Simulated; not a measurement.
`CS[SiH](Cl)Cl` + NH₃ → `CS[SiH](N)Cl` + HCl  (ligand exchange at the Si–Cl bond)

Computed with an electronic-structure code on PBE0-D4/def2-TZVP structures; ΔE is electronic, products minus reactants. CCSD(T)/CBS is the MP2 limit (def2-TZVPP, def2-QZVPP) plus CCSD(T) − MP2 in def2-TZVPP, frozen cores. This one scheme is used for every species. Functionals use def2-TZVPP. One conformer a species, not always the lowest.

| species | BLYP energy (Eh) |
| --- | --- |
| `CS[SiH](Cl)Cl` | -1648.75579 |
| NH₃ | -56.56118 |
| `CS[SiH](N)Cl` | -1244.48858 |
| HCl | -460.81404 |

(1) Work out ΔE.

Largest T1 diagnostic among the species: 0.010.

Answers

(1) ΔE = (-1244.48858) + (-460.81404) − (-1648.75579) − (-56.56118) = 0.01435 Eh = +9.0 kcal/mol. CCSD(T)/CBS gives +8.7 kcal/mol.

From BLYP to BHLYP (50 % exact exchange), in def2-TZVPP and without D4, ΔE moves by −1.2 kcal/mol. Leaving LDA and LC-ωPBE aside and taking each functional with its dispersion term where it has one, the values, not all of them listed here, spread over 2.4 kcal/mol, from CAM-B3LYP-D4 to PBE-D4. LDA lies −2.2 kcal/mol from PBE without D4.

Wall times of runs on species here (2 to 11 atoms): PBE-D4/def2-TZVPP single point (4 runs), 0.25 to 10 s each; PBE0-D4/def2-TZVP vibrational analysis (4 runs), 1.5 s to 8.4 min each. They ran on 2 to 4 threads of AMD EPYC 7R13 or Arm Neoverse V2 (where recorded). Some hosts were shared with other jobs. The program was a development build.
